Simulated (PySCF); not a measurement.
## Ions at one geometry of Hg(NC)2

PySCF 2.14.0, RKS PBE0, Hg def2-SVP with ECP60, N def2-SVP, C def2-SVP; non-relativistic Hamiltonian with scalar-relativistic core potentials where named; density fitting; no spin-orbit coupling; singlets restricted, open shells unrestricted. The geometry is relaxed for charge 0, singlet, vacuum:

```xyz
5

Hg    0.0000    0.0000    0.6257
N     1.9553    0.0000    0.6261
C     3.1347    0.0000    0.6277
N    -1.9553    0.0000    0.6261
C    -3.1347    0.0000    0.6277
```

Energies count from the relaxed state; an electron taken off or put on is at rest in vacuum. Charges and spins are Mulliken's.

| state | energy (eV) | spin squared | charge on Hg1 (e) | spin on Hg1 (e) | dipole about the centre of mass (D) |
| --- | --- | --- | --- | --- | --- |
| charge 0, singlet, vacuum | 0.00 | 0.00 | 0.77 | 0.00 | 0.00 |
| charge +1, doublet, vacuum | 10.73 | 0.77 | 0.95 | -0.02 | 0.00 |

What does the state charge -1, doublet, vacuum give?

energy (eV) 0.41, spin squared 0.75, charge on Hg1 (e) 0.09, spin on Hg1 (e) 0.69, dipole about the centre of mass (D) 0.00.

With an electron taken off (doublet) the charges change, summed by element, by Hg +0.18 e, N +0.14 e, C +0.68 e. The vertical ionisation energy is 10.73 eV, against −ε(HOMO) = 8.75 eV of the relaxed state. The level lies 2.0 eV too high, as is usual for semilocal functionals and global hybrids, which keep a self-interaction error.

With an electron put on (doublet) the charges change, summed by element, by Hg -0.68 e, N +0.11 e, C -0.43 e. The vertical electron affinity is -0.41 eV, against −ε(LUMO) = 1.48 eV of the relaxed state. The basis has no diffuse functions, which an added electron needs. The added electron's level lies above zero.

Open shells may have lower solutions than those found.

Cost: 4 timed runs behind this (inputs of 5 atoms) took 3.3 to 54 s of wall time each, on 2 threads of Intel Xeon Platinum 8259CL (Skylake/Cascade Lake). The hosts were shared with other jobs, which can slow a run.
